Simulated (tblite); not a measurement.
C4H12NOPSi.
SMILES with atom numbers: `[CH2:1]=[CH:2][P@@:3]([CH3:4])([CH2:5][OH:6])=[N:7][SiH3:8]` (hydrogens: H9, H10 on C1; H11 on C2; H12, H13, H14 on C4; H15, H16 on C5; H17 on O6; H18, H19, H20 on Si8)

Structure used (GFN2-xTB), in Å, numbered top down from 1:
```xyz
20
C4H12NOPSi angstrom
C     -2.096   -1.352    0.852
C     -1.378   -0.253    1.020
P     -0.080    0.336   -0.101
C     -0.369   -0.455   -1.734
C     -0.408    2.139   -0.345
O      0.757    2.716   -0.845
N      1.387    0.293    0.455
Si     2.303   -1.077    0.947
H     -2.783   -1.704    1.606
H     -2.042   -1.935   -0.053
H     -1.420    0.308    1.947
H     -1.401   -0.350   -2.058
H     -0.094   -1.507   -1.676
H      0.296    0.042   -2.441
H     -1.218    2.308   -1.062
H     -0.695    2.582    0.624
H      1.495    2.257   -0.402
H      2.584   -1.989   -0.173
H      1.623   -1.867    1.984
H      3.534   -0.479    1.454
```

Method: GFN2-xTB as coded in tblite; computed harmonic values from a numerical Hessian at the method's own geometry, unscaled. Errors from tens to a few hundred cm⁻¹ against measured bands are possible. Modes of hydrogen on silicon can be 10 to 20 % off. One conformer, not necessarily the lowest.

Harmonic wavenumbers (cm⁻¹): 45.3, 56.9, 58.5, 81.4, 98.2, 149.0, 182.6, 188.4, 215.4, 246.6, 277.1, 325.1, 397.8, 476.8, 527.1, 578.3, 582.0, 643.3, 713.8, 731.3, 756.0, 764.8, 804.5, 810.1, 822.8, 844.1, 874.7, 905.0, 988.4, 1001.3, 1083.2, 1115.5, 1214.2, 1228.9, 1238.6, 1293.3, 1318.8, 1391.8, 1418.9, 1432.3, 1437.2, 1656.3, 2155.6, 2184.4, 2282.8, 2813.4, 2937.6, 2993.0, 3003.4, 3013.1, 3015.6, 3086.3, 3114.8, 3323.1.

A = 1414, B = 1246, C = 837.5 MHz; mass 149.043 u (most abundant isotopes); point group C1, symmetry number 1.

Q: Zero-point energy?

A: ½Σν̃ = 32449 cm⁻¹ = 92.78 kcal/mol.

Q: Give the ideal-gas entropy at 298.15 K and 1 bar in the rigid-rotor, harmonic-oscillator model (classical rotation).

A: Translation 40.93, rotation 29.77, vibration 41.54: S = 112.2 cal/(mol K).

Q: And Cp and H(298.15 K) − H(0)?

A: Cp = 46.55 cal/(mol K), of which vibrations give 38.60 (their classical limit is 54 R = 107.3); H(298.15 K) − H(0) = 8.60 kcal/mol without the zero-point energy, 6.23 from vibrations.

Q: Blend soft modes into free rotors: weight 1/[1 + (100 cm⁻¹/ν̃)⁴] for the oscillator and the rest for a rotor with moment μB/(μ + B), μ = h/(8π²ν), B = 10⁻⁴⁴ kg m². What vibrational entropy results?

A: 37.29 cal/(mol K) in place of 41.54, which changes −T·S at 298.15 K by +1.27 kcal/mol.

Q: Which modes carry the vibrational entropy at 298.15 K?

A: 45.3 cm⁻¹: 5.01; 56.9 cm⁻¹: 4.56; 58.5 cm⁻¹: 4.51; 81.4 cm⁻¹: 3.86; 98.2 cm⁻¹: 3.49; 149.0 cm⁻¹: 2.68 cal/(mol K); the other 48 give 17.43 together.

Q: How do the functions run with temperature in this model?

A: 
```tsv
T (K)	S (cal/(mol K))	Cp (cal/(mol K))	H − H(0) (kcal/mol)	G − H(0) (kcal/mol)	ln q(vib)
150	86.7	29.7	2.95	-10.06	4.91
250	104.5	41.1	6.49	-19.65	8.67
400	127.4	56.8	13.88	-37.08	13.90
600	153.4	71.7	26.82	-65.24	20.34
900	185.4	85.8	50.61	-116.25	29.00
```

q(vib) and H(0) count from the zero-point level.

Q: What must be added to the electronic energy to get the Gibbs energy at 298.15 K and 1 bar?

A: ZPE + [H(298.15 K) − H(0)] − T·S = 92.78 + 8.60 − 33.46 = 67.92 kcal/mol.

Hindered rotation and anharmonicity are outside this model. Other conformers, if any are populated, would add a mixing term that is left out. The structure is chiral; the term R ln 2 for an equal mix with its mirror image is left out.

Timing: the GFN2-xTB harmonic vibrations run behind this (20 atoms in its input) took 0.75 s of wall time on one thread of Intel Xeon 6975P-C. The host was shared, so the time is rough.
